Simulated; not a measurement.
Calculated with an electronic-structure code (gas phase, PBE0-D4/def2-TZVP geometries, no zero-point term in ΔE). CCSD(T)/CBS is the MP2 limit (def2-TZVPP, def2-QZVPP) plus CCSD(T) − MP2 in def2-TZVPP, frozen cores. DFT in def2-TZVPP. B3LYP here is the variant with VWN-RPA as its local correlation; programs differ in this. Each species was taken in one conformer, which may not be the lowest.

Consider the isomerisation: `CSC(F)[SiH3]` → `C[SiH2]C(F)S`.

(1) Is it downhill or uphill in electronic energy at CCSD(T)/CBS, and by how much? (Estimate.)

(2) What do these levels give: PBE-D4, PBE0-D4, B3LYP-D4, ωB97X-V, ωB97M-V, B2PLYP, PBE, r2SCAN, SCS-MP2/def2-TZVPP, CCSD/def2-TZVPP, HF/def2-QZVPP, MP2/def2-QZVPP? (Estimate.)

Largest T1 diagnostic among the species: 0.012.

## Answers

(1) The calculation gave: Downhill: ΔE = -0.50 eV.

(2) The program gave: PBE-D4 -0.47, PBE0-D4 -0.49, B3LYP-D4 -0.48, ωB97X-V -0.48, ωB97M-V -0.51, B2PLYP -0.48, PBE -0.46, r2SCAN -0.50, SCS-MP2/def2-TZVPP -0.48, CCSD/def2-TZVPP -0.51, HF/def2-QZVPP -0.45, MP2/def2-QZVPP -0.50 eV.

In def2-TZVPP, CCSD(T) changes the Hartree–Fock value by −0.06 eV (the triples alone add +0.00 eV) and MP2 changes it by −0.05 eV.

Wall-clock times of runs on species here (12 atoms): PBE-D4/def2-TZVPP single point (2 runs), 1.7 to 3 s each; PBE0-D4/def2-TZVP vibrational analysis, 3.7 min. They ran on 4 threads of Arm Neoverse V1 or Intel Xeon Platinum 8559C (where recorded). Some hosts were shared, and the program was a development build.
